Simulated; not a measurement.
A made-up structure of C2H5NSi, closed shell:

N1  (-0.028, 0.636, -1.252)
C2  (0.606, -0.094, -0.163)
C3  (-0.289, -0.397, 1.013)
Si4  (-0.900, -1.808, 1.756)
H5  (-0.866, 0.145, -1.542)
H6  (-0.333, 1.547, -0.928)
H7  (1.469, 0.491, 0.171)
H8  (0.725, 1.122, -1.740)
H9  (-0.673, 0.502, 1.520)
(Å)

It is relaxed with PBE-D4/def2-SVP and then PBE0-D4/def2-TZVP. Atoms count as bonded within 1.22 times the sum of their covalent radii (H–H: 0.88 Å). The end point is not checked to be a true minimum.

Does its bonding change? (Judge from chemistry; the calculation decides.)

By the calculation: Yes. Formed: Si4–H9; broken: C3–H9.

Where it ends: The first stage lowers the energy by 2.39 eV in 23 steps. It ends as C₂H₅NSi ([NH3][CH][C][SiH]):
```json
{"atom": "N1", "x (Å)": "0.0572", "y (Å)": "0.8373", "z (Å)": "-1.3056"}
{"atom": "C2", "x (Å)": "0.7505", "y (Å)": "0.2761", "z (Å)": "-0.0558"}
{"atom": "C3", "x (Å)": "0.0090", "y (Å)": "-0.4280", "z (Å)": "0.7515"}
{"atom": "Si4", "x (Å)": "-0.9790", "y (Å)": "-1.5369", "z (Å)": "1.6555"}
{"atom": "H5", "x (Å)": "-0.8981", "y (Å)": "0.4788", "z (Å)": "-1.2195"}
{"atom": "H6", "x (Å)": "0.0316", "y (Å)": "1.8583", "z (Å)": "-1.3318"}
{"atom": "H7", "x (Å)": "1.7918", "y (Å)": "0.5812", "z (Å)": "-0.0387"}
{"atom": "H8", "x (Å)": "0.4656", "y (Å)": "0.5014", "z (Å)": "-2.1799"}
{"atom": "H9", "x (Å)": "-1.5172", "y (Å)": "-0.4250", "z (Å)": "2.5586"}
```

Labels in which every atom is bracketed show which atoms are joined, not bond orders.

For scale, one of the runs: PBE0-D4/def2-TZVP relaxation, 160 basis functions, launched by `dft run in.yaml --threads 2 --pin off --events-out ev --progress --plain --max-ram 4352MiB`. The run took about 34 s on 2 CPU threads of an Arm Neoverse V1 (shared host).
